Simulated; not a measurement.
Reaction (ligand exchange at the Al–N bond): `[CH3][Al]([NH2])[Cl]` + CH₃NH₂ → `C[NH][Al]([CH3])[Cl]` + NH₃

Program: an electronic-structure code. Geometries: PBE0-D4/def2-TZVP. ΔE: electronic, gas phase. CCSD(T)/CBS adds triple-zeta CCSD(T) − MP2 to the extrapolated MP2 energy (def2 sets, frozen cores). This one scheme is used for every species. Functionals use def2-TZVPP. HSE06 is defined as in plane-wave codes. Each species was taken in one conformer, which may not be the lowest.

(1) Is it downhill or uphill in electronic energy at CCSD(T)/CBS, and by how much? (Estimate.)

(2) What do these levels give: HSE06-D4, BHLYP-D4, ωB97X-V, BLYP, HF/CBS(def2), MP2/CBS(def2)? (Estimate.)

Largest T1 diagnostic among the species: 0.010.

Results:

(1) The calculation gave: Nearly level: ΔE = +0.3 kJ/mol.

(2) Computed: HSE06-D4 0.3, BHLYP-D4 1.3, ωB97X-V 1.7, BLYP 3.7, HF/CBS(def2) 7.8, MP2/CBS(def2) -0.2 kJ/mol.

The D4 term adds −4.1 kJ/mol with B3LYP and −2.5 kJ/mol with PBE0; it sums over pairs of atoms, weighted by their polarisabilities, and B3LYP, whose exchange is more repulsive, gets the larger term. Leaving LDA and LC-ωPBE aside and taking each functional with its dispersion term where it has one, the values, not all of them listed here, spread over 3.7 kJ/mol, from revPBE-D4 to B2PLYP. In def2-TZVPP, CCSD(T) changes the Hartree–Fock value by −8.1 kJ/mol (the triples alone add −1.4 kJ/mol) and MP2 changes it by −8.6 kJ/mol.

B3LYP here is the variant with VWN-RPA as its local correlation; programs differ in this.

Wall times of runs on species here (4 to 12 atoms): LC-wPBE/def2-TZVPP single point, 0.75 s on 2 threads; PBE0-D4/def2-TZVPP single point (4 runs), 0.46 to 3.9 s each on 2 to 4 threads; wB97X-V/def2-TZVPP single point (4 runs), 1.9 to 11 s each on 2 to 4 threads; PBE0-D4/def2-TZVP vibrational analysis (4 runs), 7.5 s to 3.3 min each on 2 to 4 threads. They ran on AMD EPYC 7R13 or Arm Neoverse V1 (where recorded). Some hosts were shared with other jobs. The program was a development build.
